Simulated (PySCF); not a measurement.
## Quadrupolar nuclei of GeH3PH2 in NMR

Species: GeH3PH2, GeH5P.
Geometry (PBE0-D3(BJ)/def2-TZVP, Å), atoms numbered from 1 in this order:
```
atom  x, y, z in Å
P1     1.4171   -0.0535    0.7872
Ge2   -0.6852    0.2262   -0.1570
H3     2.0697    0.6688   -0.2476
H4     1.6363   -1.3058    0.1534
H5    -1.6755   -0.6920    0.5758
H6    -1.1100    1.6883    0.0524
H7    -0.7141   -0.0981   -1.6596
```

Computed at PBE0/pcSseg-2 (PySCF, non-relativistic):

| atom | environment | nucleus | spin I | Q (b) | CQ = χzz (MHz) | η |
| --- | --- | --- | --- | --- | --- | --- |
| Ge2 | germanium bonded to P and 3 H | 73Ge | 9/2 | -0.196 | -24.589 | 0.004 |

Q: Which field gradients stand behind these couplings (CQ in MHz = 234.96 × Q in b × Vzz in au)?

A: Vxx = −Vzz(1 − η)/2 and Vyy = −Vzz(1 + η)/2, in au:

```
atom  Vxx (au)  Vyy (au)  Vzz (au)  Vzz (10²¹ V/m²)
 Ge2    -0.266    -0.268     0.534             5.19
```

Q: PQ = |CQ|√(1 + η²/3), νQ = 3|CQ|/[2I(2I − 1)], ν0 = |g|·7.62259 MHz/T·B with g(73Ge) = −0.19544: values at 14.1 T?

A: 
```tsv
atom	PQ (MHz)	νQ (MHz)	ν0 (MHz)	νQ/ν0
Ge2	24.59	1.025	21.01	0.049
```

For Ge2: PQ = 24.59 × 1.0000, νQ = 24.59 × 0.0417, ν0 = 1.4897 MHz/T × 14.1 T.

Q: Second-order quadrupolar shift of the central transition's centre of gravity (half-integer spins, νQ < ν0/10) at 14.1, 18.8 and 23.5 T.

A: From −(3/40)(PQ/ν0)²[I(I + 1) − 3/4]/[I(2I − 1)]², which goes as 1/B² (ppm):

| site | 14.1 T | 18.8 T | 23.5 T |
| --- | --- | --- | --- |
| 73Ge at Ge2 | -1900 | -1070 | -685 |

The couplings are those of the rigid, isolated species; surroundings and motion change them. Geometry: PBE0-D3(BJ)/def2-TZVP; no solvent, vibrations or thermal averaging. The calculation is non-relativistic, for germanium too.

The PBE0/pcSseg-2 NMR shielding run behind this (7 atoms in its input) needed 20 s on one thread of Arm Neoverse N1, with a peak memory of 0.8 GiB. The host was shared with other jobs, which can slow a run.
